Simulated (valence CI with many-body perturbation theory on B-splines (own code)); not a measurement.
Results of a calculation; reference values are marked as such.
## Level structure of No³⁹⁺

Level of theory: valence CI with perturbative core correlation (CI+MBPT): three valence electrons over a frozen Dirac-Fock core [Kr] 4d10 4f14, radial functions for each j: 11 s, 11 p, 10 d, 8 f, 5 g, 2 h, with the one-electron correlation potential Σ1, the two-electron term Σ2, the three-electron term Σ3, Breit, model QED; selected CI, second order for the rest, scaled by the run's own slope (own B-spline code, finite nucleus).

The last digits are not significant, and no measured levels were compared; by estimate large intervals hold to a few tenths of a per cent, small ones and those within an open d or f shell to about a per cent. The list stops below the first excitations out of the core.

Levels 1 to 7 of 7, with energies above the lowest level, (5s^2 5p1/2) J=1/2. "Leading %" is the weight of the configuration and term that name the level; weights of strongly mixed levels are sums over their largest components and can fall short. In the jj column 3d3/2^4 stands for four electrons in 3d with j = 3/2.

| No. | Configuration | Term | J | E (cm⁻¹) | Leading % | g | Second component | Leading jj |
| --- | --- | --- | --- | --- | --- | --- | --- | --- |
| 1 | 5s2 5p | 2P° | 1/2 | 0 | 100 | 0.660 |  | 5s^2 5p1/2 (100 %) |
| 2 | 5s 5p2 | 4P | 1/2 | 721350 | 51 | 2.095 | 31 % 5s 5p2 2S | 5s 5p1/2^2 (99 %) |
| 3 | 5s2 5p | 2P° | 3/2 | 1166800 | 100 | 1.330 |  | 5s^2 5p3/2 (100 %) |
| 4 | 5s 5p2 | 4P | 3/2 | 1804700 | 89 | 1.638 | 9 % 5s 5p2 2D | 5s 5p1/2 5p3/2 (100 %) |
| 5 | 5s 5p2 | 2D | 5/2 | 1857400 | 62 | 1.344 | 37 % 5s 5p2 4P | 5s 5p1/2 5p3/2 (99 %) |
| 6 | 5s 5p2 | 2D | 3/2 | 1923200 | 60 | 1.012 | 36 % 5s 5p2 2P | 5s 5p1/2 5p3/2 (98 %) |
| 7 | 5s 5p2 | 2P | 1/2 | 1929000 | 69 | 1.282 | 30 % 5s 5p2 4P | 5s 5p1/2 5p3/2 (99 %) |

The ionisation energy to 5s2 1S_0 of the next ion comes out as 1567.3 eV (NIST: 1550 ± 80 eV (theoretical)). All 7 levels together are meant to be complete up to 2254200 cm⁻¹.

Time and hardware: the calculation behind this took 1.9 min on one thread of Arm Neoverse V1. The host was shared with other jobs.
